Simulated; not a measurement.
Results of a calculation; reference values are marked as such.
At33+, 52 electrons, occupied as [Kr] 4d10 4f6 (the NIST ground configuration). Code: a radial shooting solver on a logarithmic mesh with Libxc functionals. Model: Dirac Kohn-Sham, LB94 model potential, spin-unpolarised, spherical densities, finite nucleus; open shells fill j = l - 1/2 first; Fermi nuclear charge, rms radius 5.5391 fm.

Spin-orbit splittings of the eigenvalues, e(l+1/2) - e(l-1/2), with zeta = 2 splitting/(2l+1) and mean radii in bohr:

2p: occ. 6; splitting (eV) 2620; zeta (eV) 1746; <r> j=l-1/2 0.05183; <r> j=l+1/2 0.06114
3p: occ. 6; splitting (eV) 593.9; zeta (eV) 395.9; <r> j=l-1/2 0.1552; <r> j=l+1/2 0.1717
3d: occ. 10; splitting (eV) 125.2; zeta (eV) 50.07; <r> j=l-1/2 0.1488; <r> j=l+1/2 0.1538
4p: occ. 6; splitting (eV) 163.7; zeta (eV) 109.1; <r> j=l-1/2 0.3485; <r> j=l+1/2 0.3784
4d: occ. 10; splitting (eV) 32.53; zeta (eV) 13.01; <r> j=l-1/2 0.3717; <r> j=l+1/2 0.3803
4f: occ. 6; splitting (eV) 8.961; zeta (eV) 2.560; <r> j=l-1/2 0.3572; <r> j=l+1/2 0.3610

The calculation behind this took 0.2 s (wall time) on one thread (processor not recorded).
